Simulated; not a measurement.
Results at the PBE0-D4/def2-TZVP geometry: zero-point energy (PBE0-D4/def2-TZVP) 149.3 kJ/mol; size of the dipole moment (PBE/def2-TZVPP) 0.70 D; size of the dipole moment (ωB97M-V/def2-TZVPP) 0.95 D.

Each molecule was computed in one conformer, which needn't be the lowest.

Problem. Which molecule gave them?
A. `[CH3][GeH2][O]`•
B. `C=[CH][SnH][Cl]`•
C. `[CH3][GeH][OH]`•
D. `[Cl][GeH2]`•

Solution. C. The others give `[CH3][GeH2][O]`•: 141.1, 2.64, 2.37; `[Cl][GeH2]`•: 40.0, 1.58, 1.83; `C=[CH][SnH][Cl]`•: 128.2, 2.60, 2.75.

Wall-clock times of runs on species here: PBE0-D4/def2-TZVP vibrational analysis (4 runs), 25 s to 2 min each. They ran on 2 to 4 threads of various AMD EPYC and Arm Neoverse processors (where recorded). Some shared hosts; development build.
